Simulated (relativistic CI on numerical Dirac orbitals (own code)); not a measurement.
## Inner-shell lines of Sn XXXVIII

Calculated at this level of theory: Dirac-Coulomb-Breit CI, KLI orbitals optimised for each configuration, QED by a radiative potential, valence Slater integrals scaled by 0.85 (own radial code, finite nucleus).

Configurations in the expansion (outside the closed core 1s2 2p6): 2s2 3s2 3p, 2s 3s2 3p2, 2s 3s2 3p 4p, 2s 3s 3p3, 2s 3s 3p2 4p, 2s2 3s 3p2. Levels of other configurations are missing.

The table holds the strongest lines. The upper levels have an inner-shell vacancy. Auger decay, open to those above the ionisation limit, is not computed, and radiative decays to configurations outside the model are missing too. Absolute energies can be off by a few tenths of a per cent, and at this charge the scaling can make term splittings too narrow, so close lines can change order. LS names give the leading component, which can be well under half, for lower levels too. Brackets number the levels in order of energy.

| E (eV) | Upper | Lower | A (s⁻¹) | gA (s⁻¹) |
| --- | --- | --- | --- | --- |
| 4071.5 | 2s 3s 3p3 4D°_7/2 [25] | 2s2 3s 3p2 2D_5/2 [8] | 4.04e+13 | 3.24e+14 |
| 4074.6 | 2s 3s 3p3 2D°_5/2 [32] | 2s2 3s 3p2 2P_3/2 [10] | 4.46e+13 | 2.68e+14 |
| 4074.6 | 2s 3s2 3p2 2D_5/2 [14] | 2s2 3s2 3p 2P°_3/2 [2] | 4.97e+13 | 2.98e+14 |
| 4075.4 | 2s 3s 3p3 4S°_3/2 [20] | 2s2 3s 3p2 4P_5/2 [5] | 6.35e+13 | 2.54e+14 |
| 4081.7 | 2s 3s 3p3 2D°_5/2 [26] | 2s2 3s 3p2 2D_5/2 [8] | 4.25e+13 | 2.55e+14 |
| 4125.8 | 2s 3s 3p3 4D°_5/2 [23] | 2s2 3s 3p2 4P_3/2 [4] | 4.28e+13 | 2.57e+14 |
| 4126.6 | 2s 3s 3p3 4D°_7/2 [25] | 2s2 3s 3p2 4P_5/2 [5] | 4.08e+13 | 3.26e+14 |
| 4130.0 | 2s 3s 3p3 4S°_3/2 [20] | 2s2 3s 3p2 4P_1/2 [3] | 1.01e+14 | 4.05e+14 |
| 4131.1 | 2s 3s2 3p2 2P_1/2 [13] | 2s2 3s2 3p 2P°_1/2 [1] | 1.09e+14 | 2.17e+14 |
| 4131.4 | 2s 3s2 3p2 4P_5/2 [16] | 2s2 3s2 3p 2P°_3/2 [2] | 3.14e+13 | 1.88e+14 |
| 4134.6 | 2s 3s 3p3 2D°_3/2 [30] | 2s2 3s 3p2 2D_3/2 [6] | 9.54e+13 | 3.82e+14 |
| 4134.9 | 2s 3s 3p3 2P°_1/2 [36] | 2s2 3s 3p2 2P_3/2 [10] | 1.54e+14 | 3.09e+14 |
| 4135.2 | 2s 3s2 3p2 2P_3/2 [17] | 2s2 3s2 3p 2P°_3/2 [2] | 1.47e+14 | 5.89e+14 |
| 4135.8 | 2s 3s2 3p2 2D_3/2 [15] | 2s2 3s2 3p 2P°_1/2 [1] | 9.70e+13 | 3.88e+14 |
| 4136.8 | 2s 3s 3p3 4S°_3/2 [24] | 2s2 3s 3p2 4P_3/2 [4] | 1.04e+14 | 4.16e+14 |
| 4136.9 | 2s 3s 3p3 2D°_5/2 [26] | 2s2 3s 3p2 4P_5/2 [5] | 1.10e+14 | 6.58e+14 |
| 4138.3 | 2s 3s 3p3 4P°_5/2 [34] | 2s2 3s 3p2 2D_5/2 [8] | 7.97e+13 | 4.78e+14 |
| 4147.1 | 2s 3s 3p3 2P°_3/2 [35] | 2s2 3s 3p2 2D_5/2 [8] | 8.94e+13 | 3.58e+14 |
| 5270.0 | 2s 3s 3p2 4p 4D°_7/2 [84] | 2s2 3s 3p2 4P_5/2 [5] | 2.58e+13 | 2.06e+14 |
| 5280.4 | 2s 3s2 3p 4p 2D_5/2 [54] | 2s2 3s2 3p 2P°_3/2 [2] | 4.22e+13 | 2.53e+14 |

Time and hardware: the calculation behind this took 0.4 s of wall time on one thread (processor not recorded).
